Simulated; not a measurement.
# Setting up CH2AlFO

The species is CH2AlFO (6 atoms), meant as a singlet with charge 0. The shape was relaxed beforehand at PBE0/def2-SVP.

```csv
atom,x (Å),y (Å),z (Å)
C,-0.7190,-0.3085,0.0063
O,0.4009,0.3010,0.2792
Al,1.7526,0.5109,-0.8390
F,3.0669,1.3213,-0.2553
H,-0.6423,-0.6692,-1.0821
H,1.6169,-0.0748,-2.2829
```

Settings wanted:

| Setting | Value |
| --- | --- |
| basis set | def2-SVP |
| task | energy |
| method | MP2 |
| dispersion | none |
| reference | RHF |
| relativity | none |
| accuracy | medium |
| frozen core orbitals | 8 |
| broken bond | (2, 1) |

Give a job that does this.

One that was run (others would do as well):

run.yaml:
```yaml
crystal:
  periodic: [false, false, false]
  atoms:
    - {symbol: C, position_ang: [-0.718992, -0.308516, 0.006261]}
    - {symbol: O, position_ang: [0.400932, 0.300984, 0.279177]}
    - {symbol: Al, position_ang: [1.752583, 0.510877, -0.838955]}
    - {symbol: F, position_ang: [3.066926, 1.321265, -0.255309]}
    - {symbol: H, position_ang: [-0.642319, -0.669216, -1.082103]}
    - {symbol: H, position_ang: [1.616870, -0.074795, -2.282871]}
basis:
  gaussian:
    orbitals: def2-SVP
correlation:
  method: mp2
  frozen_orbitals: {Al: 5, C: 1, F: 1, H: 0, O: 1}
```

```bash
$ dft run run.yaml --threads 1 --pin off --max-ram 3480MiB --events-out events.jsonl --progress --plain --runs-dir runs
```

Calculated total energy: -455.54758 Eh.

Timing: the run behind this (6 atoms in its input) took 0.34 s on one thread of AMD EPYC 9R45 (Zen 5). The host was shared, and the program was a development build.
